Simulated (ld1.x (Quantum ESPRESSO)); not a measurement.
Debugging a pseudopotential input (osmium, ld1.x (Quantum ESPRESSO) 7.5)

Command:

```bash
ld1.x < Os.in > Os.out
```

Input:

```
&input
   title='Os', zed=76., rel=1, dft='PBESOL', iswitch=3,
   config='[Xe] 4f14 5d6 6s2 6p0',
   nld=3, rlderiv=2.15, eminld=-9.0, emaxld=5.0, deld=0.04
 /
 &inputp
   pseudotype=3, lpaw=.true., tm=.true., lloc=-1, rcloc=1.35,
   nlcc=.true., new_core_ps=.true.,
   which_augfun='BESSEL', rmatch_augfun=1.40,
   file_pseudopw='Os.UPF', file_wfcaegen='ae.wfc', file_wfcncgen='nc.wfc', file_beta='beta', file_chi='chi', file_wfcusgen='us.wfc'
 /
6
5S  1  0   2.00   0.00  1.30  1.65  0.0
6S  2  0   2.00   0.00  1.30  1.65  0.0
5P  2  2   6.00   0.00  1.55  1.80  0.0
6P  3  1   0.00   0.00  1.55  1.80  0.0
5D  3  2   6.00   0.00  1.50  1.95  0.0
5D  3  2   0.00   4.50  1.50  1.95  0.0
 &test
   configts(1)='5s2 5p6 5d6 6s2 6p0'
 /
```

Output:

```
Program LD1 v.7.5

 %%%%%%%%%%%%%%%%%%%%%%%%%%%%%%%%%%%%%%%%%%%%%%%%%%%%%%%%%%%%%%%%%%%%%%%%%%%%%%
     Error in routine read_psconfig (3):
     ps-label wrong?
 %%%%%%%%%%%%%%%%%%%%%%%%%%%%%%%%%%%%%%%%%%%%%%%%%%%%%%%%%%%%%%%%%%%%%%%%%%%%%%

     stopping ...
```

Task: This input was made by a single change from one that runs to its end. What was changed?

Result: The change: angular momentum of 5P typed wrongly. The program refuses the input: "read_psconfig: ps-label wrong?".
